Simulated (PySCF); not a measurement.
Method: TPSSh-D3(BJ)/def2-TZVP // TPSS-D3(BJ)/def2-SVP run with PySCF 2.14.0. All species are isolated molecules in the gas phase. One relaxed conformer stands for a flexible species; it need not be the lowest. 

Reference species: [Cu(CO)(CH3)] (neutral, multiplicity 1).

```yaml
charge on the central atom (meta-Löwdin): 0.53 e
coordination_number: 2
LUMO: -2.68 eV
charge on the central atom (Mulliken): -0.09 e
```

Changed species: [Cu(H2O)(OH)] (L = H2O, X = OH; the reference has L = CO, X = CH3).

**Question.** Predict the effect on the charge on the central atom (meta-Löwdin), coordination number, LUMO and charge on the central atom (Mulliken).

**Answer.** the charge on the central atom (meta-Löwdin) drops by 0.02 e, to 0.51 e; the coordination number is nearly the same; the LUMO rises by 1.26 eV, to -1.42 eV; the charge on the central atom (Mulliken) rises by 0.26 e, to 0.17 e.
